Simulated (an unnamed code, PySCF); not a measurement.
Pulling on the Se3–H4 bond in FHSeTe (SMILES F[Te][SeH]) (multiplicity 1 held, fragments rigid). Energies count from the point at 1.477 Å.
Geometry at that point (charge 0, multiplicity 1):
```tsv
atom	x (Å)	y (Å)	z (Å)
Te	0.4218	0.2981	0.7323
F	1.5858	1.3313	-0.4238
Se	-1.0581	-0.7511	-0.9716
H	-0.2320	-1.9480	-1.2318
```

R- and RO- levels are restricted; in cc, def2 and unpolarised 6-31G sets they are followed outwards from rest. Unrestricted levels (U-) break spin symmetry where that is lower. Levels need not reach the same state.

Frozen-core correlation. Filled d and f shells under p-block atoms count as core. Rows in LANL2DZ carry no dispersion term and start afresh at each structure. LANL2DZ brings its own core potentials from Na on.

Codes used: unnamed code; PySCF for LANL2DZ rows. Each number belongs to the level named beside it. In def2 rows elements past Kr take small-core potentials, without spin–orbit coupling.

**Question.** One of these levels gives 184.8 kJ/mol for the energy at R = 4.728 Å. Which?
(A) R-B3LYP/def2-TZVPP
(B) R-CCSD(T)/def2-TZVPP
(C) U-HF/LANL2DZ
(D) U-MP2/def2-TZVPP

**Answer.** C, U-HF/LANL2DZ. The others give 430.7 (R-B3LYP/def2-TZVPP), 291.9 (U-MP2/def2-TZVPP), 239.8 (R-CCSD(T)/def2-TZVPP). This far out restricted CCSD(T) has turned over and lies below unrestricted CCSD(T): its value is a failure of the method, not the bond's true energy.

Doubts at one or more of the structures used: a spin-contaminated determinant (U-HF/LANL2DZ, U-MP2/def2-TZVPP); a restricted determinant that unrestricted orbitals would lower (R-B3LYP/def2-TZVPP, R-CCSD(T)/def2-TZVPP); other coupled-cluster roots lie near (R-CCSD(T)/def2-TZVPP).
